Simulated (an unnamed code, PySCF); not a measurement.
Species: BiF2, charge 1, multiplicity 1. SMILES: [F][Bi+][F]
Geometry: optimised at B3LYP-D3(BJ)/def2-TZVP (unnamed code).

Wanted: vertical triplet-singlet gap (E(triplet) - E(singlet); each state is the SCF solution reached for its spin; the UHF <S^2> is 2.10 for the triplet (pure: 2.00); for the triplet the Hartree-Fock reference is unstable and T1 is 0.028), in kcal/mol. Correlated levels leave the core frozen; radicals and triplets are spin-unrestricted; no spin-orbit term is included. The frozen core is the preceding noble-gas configuration, with the filled d and f shells of earlier blocks. Past Kr the def2 sets carry scalar-relativistic core potentials. 

```tsv
level	program	vertical triplet-singlet gap (kcal/mol)
RI-HF/def2-TZVPPD	unnamed code	86.5
SVWN5/def2-TZVPD	unnamed code	101.9
B3LYP/def2-TZVPD	unnamed code	99.5
BHLYP/def2-TZVPD	unnamed code	99.4
M06-2X/def2-TZVPD	PySCF	98.2
CAM-B3LYP/def2-TZVPD	unnamed code	101.0
wB97M-V/def2-TZVPD	unnamed code	101.1
wB97X-V/def2-TZVPD	unnamed code	103.2
B2PLYP/def2-TZVPD	unnamed code	103.6
RI-MP2/def2-TZVPPD	unnamed code	126.1
RI-MP2/def2-QZVPPD	unnamed code	127.3
CCSD/def2-TZVPPD	unnamed code	102.6
CCSD(T)/def2-SVPD	unnamed code	102.6
CCSD(T)/def2-TZVPPD	unnamed code	103.2
```
